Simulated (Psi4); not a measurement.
Here is a job for Psi4.
```
memory 2 GB

molecule mol {
0 3
  Sb   -0.000800   -0.001000    0.987200
  Br    0.521700   -2.122600   -0.328900
  Br    1.578000    1.513300   -0.329400
  Br   -2.099000    0.610300   -0.328900
}

set basis 3-21g
set reference uks
set scf_type pk

energy('m06')
print_variables()
```

**Question.** What does this run give for the number of basis functions, dipole moment?

**Answer.** 
The number of basis functions is 102 and the dipole moment comes out as 1.92 D.

The dipole moment belongs to the triplet that the input sets, an excited state at a fixed geometry. The ground state of SbBr3 is a closed-shell singlet, whose dipole moment can differ.

**Question.** Roughly what does it cost on one core?

**Answer.** about 18 core-seconds (a rough figure).
